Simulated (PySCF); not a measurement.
PySCF was given this input:
```python
from pyscf import gto, scf, dft

mol = gto.Mole()
mol.atom = '''
    C    -0.58722347   -1.34233071   -0.01665540
    C     0.72483866   -1.11555901   -0.21402947
    Si    1.00410649    0.74584399   -0.10262398
    C    -0.82971314    1.03765891    0.22474809
    C    -1.43890374   -0.16266385    0.22373427
    H    -1.03131349   -2.32559879   -0.02655408
    H     1.44215828   -1.89772711   -0.39860849
    H     2.16313959    1.60676650   -0.22108212
    H    -1.34834372    1.96741197    0.38902024
    H    -2.49712141   -0.29530048    0.38717522
'''
mol.basis = '6-31g'
mol.charge = 1
mol.verbose = 4
mol.build()

mf = dft.RKS(mol)
mf.xc = 'wb97x'
mf.kernel()
```

Problem. What does this run give for the Mulliken (on the basis functions themselves) charges in atom order, total energy, HOMO energy, HOMO-LUMO gap, number of basis functions?

Solution. 
The Mulliken (on the basis functions themselves) charges in atom order is C1 -0.03, C2 -0.55, Si3 1.08, C4 -0.55, C5 -0.03, H6 0.27, H7 0.26, H8 0.03, H9 0.26, H10 0.27, the total energy comes out as -444.4317 Eh and the HOMO energy is -14.46 eV. The HOMO-LUMO gap comes out as 7.21 eV. The number of basis functions comes out as 59.
